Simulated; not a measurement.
Reaction (ligand exchange at the Si–C bond): `ClC[SiH2][TeH]` + NH₃ → `N[SiH2][TeH]` + `CCl`

Program: an electronic-structure code. Geometries: PBE0-D4/def2-TZVP. ΔE: electronic, gas phase. CBS: MP2 limit from def2 TZ/QZ plus the TZ coupled-cluster correction, frozen cores. This one scheme is used for every species. Functionals use def2-TZVPP. B3LYP here is the variant with VWN-RPA as its local correlation; programs differ in this. def2 core potentials past Kr. For Te outer-core shells are correlated without core-valence functions, which leaves a few kJ/mol of doubt a bond. One conformer a species, not always the lowest.

`ClC[SiH2][TeH]`:

Z-matrix (Å, degrees):
```
C
Si 1 1.881
Cl 1 1.787 2 108.7
H 1 1.090 2 111.6 3 119.0
H 1 1.090 2 112.0 3 -119.0
Te 2 2.496 1 110.6 3 -179.5
H 2 1.483 1 109.6 3 -63.5
H 2 1.482 1 109.2 3 58.1
H 6 1.658 2 91.3 1 -71.3
```

NH₃:

Cartesian coordinates in Å:
```
N -0.039 0.197 0.198
H 0.856 -0.267 0.298
H -0.752 -0.521 0.237
H -0.066 0.592 -0.734
```

`N[SiH2][TeH]`:

```xyz
8

N    -0.108    0.784   -1.155
Si    0.291    0.404    0.468
Te    0.579   -2.018    1.074
H     0.504    0.484   -1.899
H    -1.071    0.717   -1.442
H    -0.781    0.983    1.312
H     1.622    0.969    0.796
H    -1.035   -2.323    0.847
```

`CCl`:

Cartesian coordinates in Å:
```
C -0.056 -0.059 0.121
Cl 0.620 0.657 -1.353
H 0.393 -1.039 0.269
H -1.133 -0.151 0.002
H 0.176 0.592 0.961
```

| level | ΔE (kJ/mol) | difference from CCSD(T)/CBS |
| --- | --- | --- |
| PBE-D4 | -49.8 | 2.9 |
| r2SCAN-D4 | -56.2 | -3.5 |
| PBE0-D4 | -52.6 | 0.1 |
| B3LYP-D4 | -56.8 | -4.1 |
| ωB97X-V | -56.2 | -3.5 |
| ωB97M-V | -55.5 | -2.8 |
| B2PLYP | -59.5 | -6.8 |
| PBE | -53.1 | -0.4 |
| r2SCAN | -57.2 | -4.5 |
| PBE0 | -55.6 | -2.9 |
| B3LYP | -62.1 | -9.4 |
| HF/def2-TZVPP | -70.6 | -17.9 |
| MP2/def2-TZVPP | -53.7 | -1.0 |
| SCS-MP2/def2-TZVPP | -56.7 | -4.0 |
| CCSD/def2-TZVPP | -55.9 | -3.2 |
| CCSD(T)/def2-TZVPP | -53.3 | -0.6 |
| HF/def2-QZVPP | -71.4 | -18.7 |
| MP2/def2-QZVPP | -53.6 | -0.9 |
| SCS-MP2/def2-QZVPP | -56.9 | -4.2 |
| HF/CBS(def2) | -71.5 | -18.8 |
| MP2/CBS(def2) | -53.1 | -0.4 |
| CCSD/CBS(def2) | -55.3 | -2.6 |
| CCSD(T)/CBS | -52.7 | 0 |

Largest T1 diagnostic among the species: 0.011.

The D4 term adds +5.3 kJ/mol with B3LYP and +3.0 kJ/mol with PBE0; it sums over pairs of atoms, weighted by their polarisabilities, and B3LYP, whose exchange is more repulsive, gets the larger term. In def2-TZVPP, CCSD(T) changes the Hartree–Fock value by +17.3 kJ/mol (the triples alone add +2.6 kJ/mol) and MP2 changes it by +16.9 kJ/mol.

CCSD(T)/CBS has its own doubt, a few kJ/mol and more with outer-core shells, so smaller differences from it don't rank the levels.

Wall times of runs on species here (4 to 9 atoms): PBE-D4/def2-TZVPP single point (4 runs), 1.1 to 2.4 s each on 2 to 4 threads; B3LYP-D4/def2-TZVPP single point (4 runs), 0.83 to 4.6 s each on 2 to 4 threads; B97M-V/def2-TZVPP single point (3 runs), 1.2 to 8.5 s each on 2 threads; MP2/def2-QZVPP single point (2 runs), 14 to 17 s each on 2 to 4 threads; CCSD(T)/def2-QZVPP single point (2 runs), 10 to 28 s each on 2 threads; CCSD(T)/def2-TZVPP single point (4 runs), 1.6 s to 2.3 min each on 2 to 4 threads. They ran on various AMD EPYC and Arm Neoverse processors (where recorded). Some hosts were shared with other jobs. The program was a development build.
